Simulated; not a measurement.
Values are calculated unless marked as measured or tabulated.
All-electron atom: the neptunium ion Np74+ in [Ar] 3d1. Code: a radial shooting solver on a logarithmic mesh with Libxc functionals. Model: scalar-relativistic Kohn-Sham, r2SCAN, spin-polarised, spherical densities, finite nucleus; open shells are filled with parallel spins first (spin-orbit coupling, left out, can overturn this in heavy ions); meta-GGA in the generalised Kohn-Sham scheme; Fermi nuclear charge, rms radius 5.7436 fm.

Unscreened Slater integrals over Kohn-Sham orbitals (eV). They are taken over the spin-up orbitals.

integral,value
"F0(3d,3d)",196.45
"F2(3d,3d)",101.88
"F4(3d,3d)",65.992
"F0(3d,3p)",182.57
"F2(3d,3p)",87.471
"G1(3d,3p)",92.388
"G3(3d,3p)",62.243
"F0(3d,3s)",184.05
"G2(3d,3s)",75.560
"F0(3d,2p)",247.86
"F2(3d,2p)",76.009
"G1(3d,2p)",72.304
"G3(3d,2p)",41.631
"F0(3p,3p)",174.85
"F2(3p,3p)",86.913
"F0(3p,3s)",175.67
"G1(3p,3s)",114.30
"F0(3p,2p)",231.90
"F2(3p,2p)",59.897
"G0(3p,2p)",24.351
"G2(3p,2p)",26.903
"F0(3s,3s)",176.93
"F0(3s,2p)",230.77
"G1(3s,2p)",24.607
"F0(2p,2p)",475.38
"F2(2p,2p)",223.24

Derived for the open shells (J is the average intra-shell exchange parameter used in DFT+U). 3d: Racah B = F2/49 - 5 F4/441 = 1.331 eV, C = 35 F4/441 = 5.237 eV, C/B = 3.94, F4/F2 = 0.648, J = (F2 + F4)/14 = 11.99 eV.

The calculation behind this took 0.12 s (wall time) on one thread (processor not recorded).
